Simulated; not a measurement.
(1) Predict a relaxed structure of Eu(CH2SiH3)3 (C₃H₁₅EuSi₃), charge 0, septet, at PBE0-D4/def2-SVP.

Results:

(1) 
```xyz
22

Eu   -0.018    0.445   -0.423
C     0.604   -0.412    1.842
Si   -0.110   -2.057    1.489
H     1.659   -0.450    2.156
H     0.015    0.172    2.571
H    -0.749   -1.944    0.072
H     0.885   -3.162    1.297
H    -1.269   -2.571    2.292
C     2.379    0.339   -1.240
Si    2.824    1.903   -0.388
H     2.786   -0.591   -0.818
H     2.409    0.342   -2.342
H     1.495    2.515    0.093
H     3.641    1.762    0.852
H     3.391    2.975   -1.265
C    -2.498    0.721    0.028
Si   -2.974   -0.275   -1.438
H    -2.670    0.265    1.015
H    -2.786    1.784    0.021
H    -1.656   -0.641   -2.151
H    -3.624   -1.593   -1.172
H    -3.732    0.473   -2.490
```
The metal has 6 neighbours: C 2.50 Å, Si 3.15 Å, C 2.53 Å, Si 3.19 Å, C 2.54 Å, Si 3.21 Å. This is one stationary point.

In the def2 sets Eu takes a core potential; there is no spin–orbit coupling. With an open 4f shell the SCF may have ended on a state above the lowest. The charge 0 septet is spin-contaminated (final ⟨S²⟩ up to 12.62, 12.00 for a pure state). The relaxation made no stability test and no search for a lower SCF solution. No other spin state of charge 0 was run.

Timing: the PBE0-D4/def2-SVP relaxation behind this (22 atoms in its input) took 12 min on 4 threads of Arm Neoverse V2. Launch command: `dft run in.yaml --threads 4 --pin off --events-out ev --progress --plain --max-ram 6963MiB`. The host was shared with other jobs. The program was a development build.
